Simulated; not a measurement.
Gas-phase electronic energies from the program, PBE0-D4/def2-TZVP geometries. CBS: MP2 limit from def2 TZ/QZ plus the TZ coupled-cluster correction, frozen cores. DFT in def2-TZVPP. For Se outer-core shells are correlated without core-valence functions, which leaves a few kJ/mol of doubt a bond. Scalar relativity is left out up to krypton. One conformer a species, not always the lowest.

`F[Si]1([SeH])CO1` + `FC1C[SiH2]1` → `FC1([SeH])C[SiH2]1` + `F[SiH]1CO1`  (formal exchange of groups at the Se–Si bond)

Task: Is it downhill or uphill in electronic energy at CCSD(T)/CBS, and by how much? (An estimate is asked.)

Result: Computed: Uphill: ΔE = +94.7 kJ/mol.

Task: What do these levels give: PBE0-D4, HF/def2-TZVPP, SCS-MP2/def2-TZVPP, CCSD(T)/def2-TZVPP, MP2/def2-QZVPP, CCSD/CBS(def2)? (Estimate.)

Result: The calculation gave: PBE0-D4 99.6, HF/def2-TZVPP 104.3, SCS-MP2/def2-TZVPP 90.8, CCSD(T)/def2-TZVPP 93.1, MP2/def2-QZVPP 92.2, CCSD/CBS(def2) 96.9 kJ/mol.

Largest T1 diagnostic among the species: 0.013.

In def2-TZVPP, CCSD(T) changes the Hartree–Fock value by −11.3 kJ/mol (the triples alone add −2.2 kJ/mol) and MP2 changes it by −12.9 kJ/mol. From PBE to PBE0 (25 % exact exchange), in def2-TZVPP and without D4, ΔE moves by +4.3 kJ/mol.

Wall times of runs on species here (7 to 10 atoms): PBE0-D4/def2-TZVPP single point (4 runs), 1.9 to 4.2 s each; CCSD(T)/def2-TZVPP single point (4 runs), 33 s to 4.7 min each. They ran on 2 to 4 threads of Arm Neoverse V1 or Arm Neoverse V2. The hosts were shared, so the times are rough. The program was a development build.
